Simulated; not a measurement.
Reactions of CH6N2Si (`N=C[SiH2]N`).

Computed with an electronic-structure code on PBE0-D4/def2-TZVP structures; ΔE is electronic, products minus reactants. CCSD(T)/CBS is the MP2 limit (def2-TZVPP, def2-QZVPP) plus CCSD(T) − MP2 in def2-TZVPP, frozen cores. This one scheme is used for every species. DFT in def2-TZVPP. Elements past krypton have def2 core potentials. For Ge, Se, Sn outer-core shells are correlated without core-valence functions, which leaves a few kJ/mol of doubt a bond. Scalar relativity is left out up to krypton. Each species was taken in one conformer, which may not be the lowest.

```json
{"reaction": "`N=C[SiH2]N` + `O=C[SeH]` → `N[SiH2]C(=O)[SeH]` + `C=N`", "CCSD(T)/CBS(def2) (kJ/mol)": "-15"}
{"reaction": "`N=C[SiH2]N` + H₂Se → `N=C[SeH]` + `N[SiH3]`", "CCSD(T)/CBS(def2) (kJ/mol)": "21"}
{"reaction": "`N=C[SiH2]N` + `O=CO` → `N[SiH2]OC=O` + `C=N`", "CCSD(T)/CBS(def2) (kJ/mol)": "?"}
{"reaction": "`N=C[SiH2]N` + `OC[SeH]` → `N=COC[SeH]` + `N[SiH3]`", "CCSD(T)/CBS(def2) (kJ/mol)": "11"}
{"reaction": "`N=C[SiH2]N` + CH₄ → `C[SiH2]C=N` + NH₃", "CCSD(T)/CBS(def2) (kJ/mol)": "?"}
{"reaction": "`N=C[SiH2]N` + `[OH][SnH3]` → `N[SiH2][O][SnH3]` + `C=N`", "CCSD(T)/CBS(def2) (kJ/mol)": "-140"}
{"reaction": "`N=C[SiH2]N` + `N[SiH](O)S` → `N[SiH2]S[SiH](N)O` + `C=N`", "CCSD(T)/CBS(def2) (kJ/mol)": "-97"}
{"reaction": "`N=C[SiH2]N` + H₂Se → `N=C[SiH2][SeH]` + NH₃", "CCSD(T)/CBS(def2) (kJ/mol)": "?"}
{"reaction": "`N=C[SiH2]N` + `CC(C)[SiH]` → `N=C[SiH3]` + `CC(C)[Si]N`", "CCSD(T)/CBS(def2) (kJ/mol)": "-73"}
{"reaction": "`N=C[SiH2]N` + `[SH][GeH3]` → `N[SiH2][S][GeH3]` + `C=N`", "CCSD(T)/CBS(def2) (kJ/mol)": "-83"}
```

(1) Fill in the missing values. (An estimate is asked.)

Largest T1 diagnostic: 0.016, for `O=CO`.

Results:

(1) Computed: `N=C[SiH2]N` + `O=CO` → `N[SiH2]OC=O` + `C=N`: -108.9 kJ/mol; `N=C[SiH2]N` + CH₄ → `C[SiH2]C=N` + NH₃: +53.6 kJ/mol; `N=C[SiH2]N` + H₂Se → `N=C[SiH2][SeH]` + NH₃: -18.2 kJ/mol.

Wall-clock times of runs on species here (3 to 14 atoms): PBE0-D4/def2-TZVPP single point (24 runs), 0.25 to 15 s each on 2 to 4 threads, plus one NVIDIA H100 GPU for one of the runs; PBE0-D4/def2-TZVP vibrational analysis (18 runs), 1.7 s to 6.4 min each on 2 to 4 threads. They ran on various AMD EPYC, Arm Neoverse and Intel Xeon processors (where recorded). Some hosts and some GPUs were shared, so the times are rough. The program was a development build.
